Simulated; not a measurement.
C5H14Si⁺, that is SiH2Me(nBu) with one electron fewer. Total charge 1; doublet. Geometry PBE-D4/def2-SVP, that of the neutral singlet; atoms count from 1.

```tsv
atom	x (Å)	y (Å)	z (Å)
Si1	-1.534	0.895	-1.125
H2	-0.957	1.724	-2.248
H3	-2.170	-0.324	-1.751
C4	-2.846	1.896	-0.201
H5	-2.403	2.808	0.250
H6	-3.300	1.297	0.615
H7	-3.661	2.214	-0.883
C8	-0.135	0.348	0.035
C9	0.983	-0.458	-0.645
C10	2.143	-0.859	0.281
C11	1.755	-1.822	1.404
H12	0.288	1.261	0.513
H13	-0.598	-0.236	0.862
H14	0.551	-1.377	-1.103
H15	1.393	0.132	-1.494
H16	2.945	-1.320	-0.335
H17	2.591	0.062	0.718
H18	2.634	-2.107	2.017
H19	1.007	-1.378	2.093
H20	1.315	-2.758	0.998
```

Question: Estimate the Mulliken populations from the PBE0/def2-TZVP orbitals of the program.

Answer: 
| atom | charge (e) | spin (α − β) |
| --- | --- | --- |
| Si1 | 0.24 | 0.15 |
| H2 | 0.06 | 0.00 |
| H3 | 0.06 | 0.01 |
| C4 | -0.46 | 0.12 |
| H5 | 0.18 | 0.00 |
| H6 | 0.18 | 0.00 |
| H7 | 0.21 | 0.03 |
| C8 | -0.28 | 0.36 |
| C9 | -0.21 | 0.07 |
| C10 | -0.16 | 0.15 |
| C11 | -0.41 | 0.02 |
| H12 | 0.20 | 0.01 |
| H13 | 0.20 | 0.01 |
| H14 | 0.17 | 0.01 |
| H15 | 0.18 | 0.01 |
| H16 | 0.19 | 0.04 |
| H17 | 0.16 | 0.00 |
| H18 | 0.19 | 0.03 |
| H19 | 0.14 | 0.01 |
| H20 | 0.16 | 0.00 |
Mulliken values depend strongly on the basis.

Question: Where does the spin sit?

Answer: Summed by element: Si 0.15, H 0.14, C 0.71, of 1 unpaired in all. Largest on single atoms: C8 0.36, Si1 0.15, C10 0.15.

Question: And the Mayer bond orders between heavy atoms (over 0.3)?

Answer: Si1–C4 0.98 (1.89 Å); Si1–C8 0.71 (1.90 Å); C8–C9 1.06 (1.54 Å); C9–C10 0.85 (1.54 Å); C10–C11 1.02 (1.53 Å).
